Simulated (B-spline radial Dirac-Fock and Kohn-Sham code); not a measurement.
Relativistic shifts of the levels of U⁷¹⁺

System: the U⁷¹⁺ ion, configuration [Ar] 3d3.

Both columns are ΔSCF binding energies of the configuration average from an atomic code on a B-spline grid: non-relativistic Hartree-Fock with a point nucleus, and Dirac-Fock with a finite nucleus and the Coulomb interaction alone, averaged over the two j levels with weights 2j+1.

```
shell  Hartree-Fock (eV)  Dirac-Fock (eV)  shift (eV)  shift (%)
   1s           106656.2         122115.7   +15459.46     +14.49
   2s            23058.0          27473.3    +4415.34     +19.15
   2p            22506.5          24119.3    +1612.86      +7.17
   3s             9235.0          10555.0    +1319.97     +14.29
   3p             8989.4           9565.7     +576.24      +6.41
   3d             8637.5           8716.8      +79.36      +0.92
```

Relativity binds 1s, 2s, 2p, 3s, 3p, 3d more strongly, among those listed most of all 2s in relative terms.

Values without a named source are computed, but for edge energies of neutral atoms, which are taken from tables.
